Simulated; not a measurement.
Reaction (redistribution): `CO[SiH2][SiH2]F` + `B[Se][GeH3]` → `CO[SiH2][GeH3]` + `B[Se][SiH2]F`

Isolated molecules relaxed with PBE0-D4/def2-TZVP; ΔE leaves out vibrations. CCSD(T)/CBS adds triple-zeta CCSD(T) − MP2 to the extrapolated MP2 energy (def2 sets, frozen cores). DFT in def2-TZVPP. For Ge, Se outer-core shells are correlated without core-valence functions, which leaves a few kJ/mol of doubt a bond. Scalar relativity is left out up to krypton. One conformer a species, not always the lowest.

```csv
level,ΔE (kJ/mol)
ωB97X-V,-29.1
B2PLYP,-30.0
```

Question: What does CCSD(T)/CBS give? (An estimate is asked.)

Answer: the program gave: -34.8 kJ/mol. The listed levels differ from it by 5.7, 4.8 kJ/mol.

Largest T1 diagnostic among the species: 0.013.

In def2-TZVPP, CCSD(T) changes the Hartree–Fock value by −6.8 kJ/mol (the triples alone add −0.6 kJ/mol) and MP2 changes it by −10.7 kJ/mol.

CCSD(T)/CBS has its own doubt, a few kJ/mol and more with outer-core shells, so smaller differences from it don't rank the levels.

Wall times of runs on species here (8 to 12 atoms): PBE0-D4/def2-TZVPP single point (4 runs), 1.2 to 3.7 s each; PBE0-D4/def2-TZVP vibrational analysis (3 runs), 80 s to 2.8 min each. They ran on 4 threads of various Arm Neoverse and Intel Xeon processors. The hosts were shared, so the times are rough. The program was a development build.
